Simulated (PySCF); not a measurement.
Choosing a molecule for a target property.

Each SMILES stands for a single optimised conformer of the isolated species, non-relativistic unless stated. Electronic properties by PySCF.

Dipoles, sizes and rotational constants follow the conformer. The torsions of the flexible species, by atom-mapped SMILES:
- `[CH2:1]=[CH:2][c:3]1[p:4][cH:5][cH:6][cH:7][p:8]1`: C1–C2–C3–P4 0°
- `[N:1]#[C:2][C@@H:3]([CH:4]=[O:5])[SiH:6]([SiH3:7])[SiH3:8]`: C2–C3–C4–O5 -175°, C2–C3–Si6–Si7 52°
- `[SH:1][SiH2:2][O:3][SiH2:4][CH:5]1[CH2:6][CH2:7]1`: S1–Si2–O3–Si4 32°, Si2–O3–Si4–C5 54°, O3–Si4–C5–C6 96°, H–S1–Si2–O3 180°
- `[CH3:1][CH2:2][O:3][c:4]1[cH:5][n:6][cH:7][s:8]1`: C1–C2–O3–C4 -75°, C2–O3–C4–C5 171°
- `[O:1]=[C:2]([F:3])[c:4]1[cH:5][c:6]([SiH3:7])[cH:8][s:9]1`: O1–C2–C4–C5 180°
- `[N:1]#[C:2][Si@H:3]1[CH2:4][Si@H:5]([O:6][SiH3:7])[CH2:8]1`: C4–Si5–O6–Si7 -39°
- `[F:1][C:2]([F:3])([F:4])[SiH2:5][SiH2:6][PH:7][SiH3:8]`: F1–C2–Si5–Si6 -62°, C2–Si5–Si6–P7 -177°, Si5–Si6–P7–Si8 79°

Task: Wanted: lowest triplet excitation (Tamm–Dancoff) between 3.6 eV and 5.3 eV (TDA PBE0/def2-SVPD) and lowest singlet excitation below 5.2 eV (TDDFT PBE0/def2-SVPD), at GFN2-xTB geometries. Which candidate meets both?
A. `FC([SiH2][SiH2]P[SiH3])(F)F`
B. `C=CC1=PC=CC=P1`
C. `N#C[Si@H]1C[Si@H](O[SiH3])C1`
D. `CCOC1=CN=CS1`
E. `O=C(F)c1cc([SiH3])cs1`
F. `N#C[C@@H](C=O)[SiH]([SiH3])[SiH3]`
G. `S[SiH2]O[SiH2]C1CC1`

Result: F. Computed values:
```csv
species,lowest triplet excitation (Tamm–Dancoff),lowest singlet excitation
C=CC1=PC=CC=P1,2.41 eV,3.62 eV
O=C(F)c1cc([SiH3])cs1,3.25 eV,4.83 eV
CCOC1=CN=CS1,3.50 eV,5.12 eV
N#C[C@@H](C=O)[SiH]([SiH3])[SiH3],3.72 eV,4.30 eV
FC([SiH2][SiH2]P[SiH3])(F)F,5.08 eV,5.34 eV
S[SiH2]O[SiH2]C1CC1,5.57 eV,5.89 eV
N#C[Si@H]1C[Si@H](O[SiH3])C1,5.70 eV,6.27 eV
```

Task: Wanted: dipole moment between 2.5 D and 4.5 D (PBE0/def2-SVPD) and smallest rotational constant above 1 GHz (GFN2-xTB), at GFN2-xTB geometries. Which candidate meets both?
A. `C=Cc1pcccp1`
B. `CCOC1=CN=CS1`
C. `FC(F)(F)[SiH2][SiH2]P[SiH3]`
D. `O=[S@@]1CC[C@@]12C=NC2`
E. `c1sc(C(F)=O)cc1[SiH3]`
F. `N#C[C@@H](C=O)[SiH]([SiH3])[SiH3]`

Result: B. Computed values:
```csv
species,dipole moment,smallest rotational constant
C=Cc1pcccp1,1.14 D,0.871 GHz
N#C[C@@H](C=O)[SiH]([SiH3])[SiH3],2.05 D,0.600 GHz
FC(F)(F)[SiH2][SiH2]P[SiH3],2.89 D,0.371 GHz
CCOC1=CN=CS1,3.22 D,1.060 GHz
c1sc(C(F)=O)cc1[SiH3],4.43 D,0.542 GHz
O=[S@@]1CC[C@@]12C=NC2,4.60 D,1.328 GHz
```

Task: Wanted: electronic spatial extent ⟨r²⟩ about the centre of nuclear charge below 1100 bohr² (PBE0/def2-SVPD) and HOMO energy above -7.4 eV (PBE0/def2-SVPD), at GFN2-xTB geometries. Which candidate meets both?
A. `N#C[Si@H]1C[Si@H](O[SiH3])C1`
B. `O=[S@@]1CC[C@@]12C=NC2`
C. `c1c(OCC)scn1`
D. `O([SiH2]S)[SiH2]C1CC1`
E. `FC(F)(F)[SiH2][SiH2]P[SiH3]`
F. `[SiH3][SiH]([SiH3])[C@H](C=O)C#N`
G. `C=CC1=PC=CC=P1`

Result: B. Computed values:
```csv
species,electronic spatial extent ⟨r²⟩ about the centre of nuclear charge,HOMO energy
O=[S@@]1CC[C@@]12C=NC2,970 bohr²,-6.93 eV
c1c(OCC)scn1,1133 bohr²,-6.45 eV
C=CC1=PC=CC=P1,1281 bohr²,-6.79 eV
[SiH3][SiH]([SiH3])[C@H](C=O)C#N,1866 bohr²,-8.18 eV
O([SiH2]S)[SiH2]C1CC1,1916 bohr²,-7.34 eV
N#C[Si@H]1C[Si@H](O[SiH3])C1,2109 bohr²,-8.36 eV
FC(F)(F)[SiH2][SiH2]P[SiH3],2853 bohr²,-7.54 eV
```

Task: Wanted: HOMO–LUMO gap above 7.4 eV (PBE0/def2-SVPD) and static isotropic polarisability below 126 au (PBE0/def2-SVPD), at GFN2-xTB geometries. Which candidate meets both?
A. `FC(F)(F)[SiH2][SiH2]P[SiH3]`
B. `N1=C[C@@]2(C1)[S@@](CC2)=O`
C. `O=C[C@@H]([SiH]([SiH3])[SiH3])C#N`
D. `C=Cc1pcccp1`
E. `N#C[Si@H]1C[Si@H](O[SiH3])C1`
F. `S[SiH2]O[SiH2]C1CC1`

Result: E. Computed values:
| species | HOMO–LUMO gap | static isotropic polarisability |
| --- | --- | --- |
| C=Cc1pcccp1 | 4.50 eV | 124.6 au |
| N1=C[C@@]2(C1)[S@@](CC2)=O | 5.86 eV | 83.3 au |
| O=C[C@@H]([SiH]([SiH3])[SiH3])C#N | 6.24 eV | 129.7 au |
| FC(F)(F)[SiH2][SiH2]P[SiH3] | 6.51 eV | 127.8 au |
| S[SiH2]O[SiH2]C1CC1 | 7.27 eV | 106.9 au |
| N#C[Si@H]1C[Si@H](O[SiH3])C1 | 7.52 eV | 113.8 au |

Run times: 8 timed runs behind this (TDDFT PBE0/def2-SVPD; inputs of 14 to 17 atoms) needed 38 s to 2 min of wall time each (median 63 s), on one thread of various Arm Neoverse and Intel Xeon processors (where recorded). Some hosts were shared with other jobs.
